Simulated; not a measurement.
Geometry optimisation, RKS PBE0/6-31G.

input.yaml

```yaml
crystal:
  periodic: [false, false, false]
  atoms:
    - { symbol: B, position_ang: [-1.17857, 0.80644, -0.66913] }
    - { symbol: "N", position_ang: [0.01473, 0.63995, 0.00334] }
    - { symbol: C, position_ang: [0.45875, -0.529, 0.71697] }
    - { symbol: O, position_ang: [1.57225, -1.13031, 0.10955] }
    - { symbol: H, position_ang: [-1.3728, 1.81371, -1.2313] }
    - { symbol: H, position_ang: [-1.96125, -0.06577, -0.6545] }
    - { symbol: H, position_ang: [0.72211, 1.3614, -0.00277] }
    - { symbol: H, position_ang: [-0.38221, -1.23203, 0.78562] }
    - { symbol: H, position_ang: [0.79477, -0.2658, 1.72758] }
    - { symbol: H, position_ang: [2.30689, -1.12914, 0.73463] }
basis:
  gaussian: { orbitals: "6-31G" }
hamiltonian:
  xc: pbe0
relax:
  f_tol: 0.015
  max_steps: 40
```

Command:

```bash
$ dft run input.yaml --threads 1 --pin off --max-ram 2048MiB --backend cpu --events-out ev --progress --plain --runs-dir out
```

Problem. Where does it end, and by what steps?

Solution. It converged. Limits of this set-up: no polarisation functions. After 21 steps the energy has fallen by 0.152 eV; H10 moved furthest, 0.70 Å.

```tsv
step	energy less start (eV)	largest force component (eV/Å)	accepted
0	0.0000	0.953	yes
1	-0.0980	0.510	yes
2	-0.1045	0.204	yes
3	-0.1073	0.057	yes
4	-0.1076	0.035	yes
5	-0.1079	0.048	yes
6	-0.1044	0.493	no
7	-0.1094	0.093	yes
8	-0.1144	0.486	yes
9	-0.1180	0.555	yes
10	-0.1376	0.142	yes
11	-0.1209	0.338	no
12	-0.1413	0.227	yes
13	-0.1426	0.096	yes
14	-0.1449	0.117	yes
15	-0.1476	0.324	yes
16	-0.1493	0.170	yes
17	-0.1514	0.028	yes
18	-0.1512	0.048	no
19	-0.1517	0.015	yes
20	-0.1519	0.033	yes
21	-0.1520	0.014	yes
```

```xyz
10
Properties=species:S:1:pos:R:3
B -1.051 0.749 -0.737
N 0.034 0.658 0.142
C 0.419 -0.528 0.882
O 1.377 -1.360 0.204
H -1.238 1.775 -1.325
H -1.774 -0.196 -0.863
H 0.648 1.455 0.261
H -0.456 -1.163 1.004
H 0.794 -0.233 1.871
H 2.221 -0.887 0.080
```

Whether the end is a true minimum wasn't checked by a vibrational analysis.

The run took 53 s on 1 thread of Arm Neoverse V1 (shared host), peak memory 0.15 GiB.
